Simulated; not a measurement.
Computed order of ionisation of francium. At each step one electron was removed from each of the four highest sub-shells of the ion before, moves of one valence electron (up to charge 6) and the configuration listed by NIST were tried, and the lowest configuration was kept. Method: scalar-relativistic Kohn-Sham, BLYP, spin-polarised, spherical densities, finite nucleus; Fermi nuclear charge, rms radius of each element as measured or else 0.836 A^(1/3) + 0.57 fm; computed with a radial shooting solver on a logarithmic mesh with Libxc functionals. Open shells are filled with parallel spins first.

species  lowest configuration found  NIST configuration  margin to the next tried (eV)  IE (eV)  NIST IE (eV)       kind
Fr                         [Rn] 7s1                same                          1.704    4.120         4.073       exp.
Fr+                            [Rn]                same                         11.708   21.698            22  semi-emp.
Fr2+                       [Hg] 6p5                same                         17.136   31.031            34  semi-emp.
Fr3+                       [Hg] 6p4                same                         17.920   40.851            39     theory
Fr4+                       [Hg] 6p3                same                         18.731   53.552            50     theory
Fr5+                       [Hg] 6p2                same                         17.133   64.566            67     theory
Fr6+                       [Hg] 6p1                same                         18.520   75.828            80     theory
Fr7+                           [Hg]                same                         20.105   109.22           106     theory
Fr8+             [Xe] 4f14 5d10 6s1                same                         39.038   124.06           120     theory
Fr9+                 [Xe] 4f14 5d10                same                         40.411   181.61           179     theory
Fr10+                 [Xe] 4f14 5d9                same                         89.062   203.02           200     theory
Fr11+                 [Xe] 4f14 5d8                same                         90.351   224.88           222     theory
Fr12+                 [Xe] 4f14 5d7                same                         91.655   247.18           245     theory
Fr13+                 [Xe] 4f14 5d6                same                         92.965   269.88           269     theory

Reference values: NIST Atomic Spectra Database (exp. = measured, semi-emp. = semi-empirical, theory = theoretical value adopted there). Open shells are spherical and high-spin; term and fine-structure splittings are not resolved. Spin-orbit splitting is averaged out at the scalar-relativistic level. Tried without a valid solution: [Rn] 5f1.

Beside tabulated values, note that scalar-relativistic runs lack spin-orbit coupling.

Timing: 15 timed runs behind this took 0.28 to 3.8 s of wall time each (median 0.33 s), on one thread (processor not recorded).
